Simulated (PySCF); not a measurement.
Compound: C4H7N3S.
SMILES with atom numbers: `[CH3:1][N:2]([CH3:3])[c:4]1[cH:5][n:6][n:7][s:8]1` (hydrogens: H9, H10, H11 on C1; H12, H13, H14 on C3; H15 on C5)

The same species was optimised twice, with GFN2-xTB and with PBE0-D3(BJ)/def2-SVP (PySCF), and the same property calculations (PySCF, gas phase) were run on both structures.

```tsv
coordinate	GFN2-xTB	PBE0-D3(BJ)/def2-SVP	change
N7–S8 (Å)	1.681	1.760	+0.079
C5–N6 (Å)	1.331	1.351	+0.020
C4–S8 (Å)	1.732	1.720	-0.012
N6–N7 (Å)	1.251	1.257	+0.006
C4–C5 (Å)	1.392	1.395	+0.003
C1–N2 (Å)	1.444	1.442	-0.002
N2–C4 (Å)	1.354	1.356	+0.002
N2–C3 (Å)	1.442	1.441	-0.001
N6–N7–S8 (°)	112.6	110.0	-2.6
C1–N2–C3 (°)	117.2	119.0	+1.8
N2–C4–C5 (°)	129.8	128.3	-1.5
C3–N2–C4 (°)	118.5	119.7	+1.2
C5–N6–N7 (°)	116.4	117.3	+0.9
C5–C4–S8 (°)	106.6	107.5	+0.9
N2–C4–S8 (°)	123.5	124.3	+0.8
C4–C5–N6 (°)	113.2	113.7	+0.5
C1–N2–C4–C5 (°)	-17	-9	+8
```

Rotational constants: A = 3560, B = 1458, C = 1051 MHz (GFN2-xTB) against A = 3504, B = 1440, C = 1036 MHz (PBE0-D3(BJ)/def2-SVP). Point groups within 0.08 Å: C1 and C1.

On the GFN2-xTB structure: HOMO (eV) -6.34 [PBE0/pcSseg-1]; LUMO (eV) -0.73 [PBE0/pcSseg-1]; dipole (D) 6.24 [PBE0/pcSseg-1]; GIAO shielding of C1/C3 (mean) (ppm) 142.1 [PBE0/pcSseg-1]; GIAO shielding of N2 (ppm) 188.7 [PBE0/pcSseg-1]; GIAO shielding of C4 (ppm) 9.9 [PBE0/pcSseg-1]; GIAO shielding of C5 (ppm) 61.6 [PBE0/pcSseg-1]; GIAO shielding of N6 (ppm) -210.0 [PBE0/pcSseg-1]; GIAO shielding of N7 (ppm) -132.0 [PBE0/pcSseg-1]; GIAO shielding of S8 (ppm) 46.7 [PBE0/pcSseg-1].

Q: What do these properties become on the PBE0-D3(BJ)/def2-SVP structure?

A: 
| property | level | on GFN2-xTB | on PBE0-D3(BJ)/def2-SVP | change |
| --- | --- | --- | --- | --- |
| HOMO (eV) | PBE0/pcSseg-1 | -6.34 | -6.39 | -0.05 |
| LUMO (eV) | PBE0/pcSseg-1 | -0.73 | -0.83 | -0.10 |
| dipole (D) | PBE0/pcSseg-1 | 6.24 | 6.25 | +0.01 |
| energy, GFN2-xTB geometry as zero (kcal/mol) | PBE0/pcSseg-1 | 0.0 | -2.0 | -2.0 |
| GIAO shielding of C1/C3 (mean) (ppm) | PBE0/pcSseg-1 | 142.1 | 140.6 | -1.5 |
| GIAO shielding of N2 (ppm) | PBE0/pcSseg-1 | 188.7 | 186.7 | -2.0 |
| GIAO shielding of C4 (ppm) | PBE0/pcSseg-1 | 9.9 | 12.7 | +2.8 |
| GIAO shielding of C5 (ppm) | PBE0/pcSseg-1 | 61.6 | 60.6 | -1.0 |
| GIAO shielding of N6 (ppm) | PBE0/pcSseg-1 | -210.0 | -220.4 | -10.4 |
| GIAO shielding of N7 (ppm) | PBE0/pcSseg-1 | -132.0 | -162.0 | -30.0 |
| GIAO shielding of S8 (ppm) | PBE0/pcSseg-1 | 46.7 | 1.1 | -45.6 |

The heavy atoms differ by 0.045 Å rms after alignment. Among bonds between heavy atoms N7–S8 changes most (+0.079 Å). Changes are differences of the printed values. Neither structure is proved a minimum here.

The values belong to the conformer `[CH3:1][N:2]([CH3:3])[c:4]1[cH:5][n:6][n:7][s:8]1`: C1–N2–C4–C5 -9°.

Wall-clock times with 15 atoms in the input: PBE0/pcSseg-1 NMR shielding (2 runs), 43 to 75 s each; PBE0-D3(BJ)/def2-SVP geometry optimisation, 2.4 min. They ran on one thread of Intel Xeon Platinum 8259CL (where recorded). Each time covers all that its run computed. Some hosts were shared with other jobs.
